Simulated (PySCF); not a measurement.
## SMILES C=Cn1ccc(C#N)n1, C$_{6}$H$_{5}$N$_{3}$

Geometry (Å), atoms numbered from 1 in this order:
```xyz
14

C    -2.2860    1.0913   -0.7908
C    -1.8211    0.0152   -0.1764
N    -0.4679   -0.1982    0.0611
C     0.0796   -1.2746    0.6844
C     1.4348   -1.0836    0.7071
C     1.6205    0.1631    0.0596
C     2.8474    0.8090   -0.1729
N     3.8694    1.3000   -0.3417
N     0.4556    0.6723   -0.3183
H    -1.6147    1.8568   -1.1369
H    -3.3379    1.2256   -0.9588
H    -2.4532   -0.7813    0.1895
H    -0.5219   -2.0787    1.0579
H     2.1947   -1.7173    1.1142
```

Theory: GIAO wB97X-D/pcSseg-1 magnetisability, rotational g tensor and spin-rotation constants, non-relativistic, gas phase (PySCF 2.14.0). Geometry: GFN2-xTB.

Task: How diamagnetic is it, and how anisotropic?

Result: Isotropic -1139 × 10⁻³⁰ J/T², or -68.6 × 10⁻⁶ cm³/mol; principal values -1624, -910, -884 × 10⁻³⁰ J/T², anisotropy 727 × 10⁻³⁰ J/T² (root of half the summed squared differences of the principal values). The susceptibility is in cgs units.

Task: Split it along the inertial axes a, b, c into diamagnetic and paramagnetic parts about the centre of mass, with the quadrupole moment.

Result: 
| axis | χ (10⁻⁶ cm³/mol) | diamagnetic (10⁻⁶ cm³/mol) | paramagnetic (10⁻⁶ cm³/mol) | summed x² of all electrons (Å²) | quadrupole Θ (D Å) |
| --- | --- | --- | --- | --- | --- |
| a | -54.1 | -383.0 | 328.9 | 257.6 | -6.01 |
| b | -53.9 | -1141.1 | 1087.2 | 78.9 | +8.50 |
| c | -97.8 | -1427.5 | 1329.7 | 11.4 | -2.50 |

Anisotropies 2χaa − χbb − χcc = +43.4 and 2χbb − χaa − χcc = +44.1 × 10⁻⁶ cm³/mol. Θ is traceless in Buckingham's convention.

Task: And the rotational g tensor?

Result: 
| axis | rotational constant (GHz) | g | nuclear part | electronic part |
| --- | --- | --- | --- | --- |
| a | 4.2384 | -0.0717 | 0.5831 | -0.6548 |
| b | 1.1007 | -0.0232 | 0.5390 | -0.5622 |
| c | 0.8738 | +0.0023 | 0.5481 | -0.5458 |

Asymmetric top; isotopes 12C, 1H, 14N; no vibrational averaging.

The PySCF run behind this (14 atoms in its input) needed 56 s (wall time) on one thread of Arm Neoverse N1, with a peak memory of 0.81 GiB. The host was shared with other jobs, which can slow a run.
